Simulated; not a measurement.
Reactions of `O[SiH2]C[SiH2]Cl`.

Gas-phase electronic energies from the program, PBE0-D4/def2-TZVP geometries. CCSD(T)/CBS is the MP2 limit (def2-TZVPP, def2-QZVPP) plus CCSD(T) − MP2 in def2-TZVPP, frozen cores. This one scheme is used for every species, atoms too. For atomizations the MP2-based limit and the directly extrapolated one differ by several kJ/mol either way, and by 10 to 25 for some Ge, Se and Sn compounds, so smaller differences from it don't rank the levels. DFT in def2-TZVPP. No spin–orbit coupling; open shells (•) take unrestricted orbitals. Spin–orbit coupling would lower the free atoms: a little for C, Cl, O, Si. One conformer a species, not always the lowest.

| reaction | ωB97M-V (eV) | CCSD(T)/CBS(def2) (eV) |
| --- | --- | --- |
| `O[SiH2]C[SiH2]Cl` + `OCS` → `O[SiH2]OCS` + `C[SiH2]Cl` | -1.21 | -1.20 |
| `O[SiH2]C[SiH2]Cl` + `[SiH3]S` → `[SiH3]SC[SiH2]Cl` + `O[SiH3]` | 0.80 | 0.77 |
| `O[SiH2]C[SiH2]Cl` + `C[SiH2]O` → `C[SiH2]O[SiH2]O` + `C[SiH2]Cl` | -1.27 | -1.28 |
| `O[SiH2]C[SiH2]Cl` + HCl → `ClC[SiH2]Cl` + `O[SiH3]` | 0.92 | 0.92 |
| `O[SiH2]C[SiH2]Cl` → `C[SiH2]Cl` + `O[SiH]` | 1.93 | 2.00 |
| `O[SiH2]C[SiH2]Cl` + `N[SiH2][SiH3]` → `O[SiH2]N[SiH2][SiH3]` + `C[SiH2]Cl` | -0.74 | -0.75 |
| `O[SiH2]C[SiH2]Cl` + H–F → `O[SiH2]C[SiH2]F` + HCl | -0.37 | -0.34 |
| `O[SiH2]C[SiH2]Cl` → C• + Cl• + 7 H• + O• + 2 Si• | 43.34 | 43.33 |
| `O[SiH2]C[SiH2]Cl` + H–F → `F[SiH2]C[SiH2]Cl` + H₂O | -0.45 | -0.45 |
| `O[SiH2]C[SiH2]Cl` + H₂S → `O[SiH2]CS` + `[SiH3]Cl` | 0.69 | 0.69 |

Largest T1 diagnostic: 0.016, for `O[SiH]`.

Wall-clock times of runs on species here (2 to 14 atoms): PBE0-D4/def2-TZVPP single point (21 runs), 0.15 to 7.5 s each on 2 to 4 threads, plus one NVIDIA H100 GPU for one of the runs; PBE0-D4/def2-TZVP vibrational analysis (14 runs), 0.8 s to 4 min each on 2 to 4 threads. They ran on various AMD EPYC, Arm Neoverse and Intel Xeon processors (where recorded). Some hosts and some GPUs were shared, so the times are rough. The program was a development build.
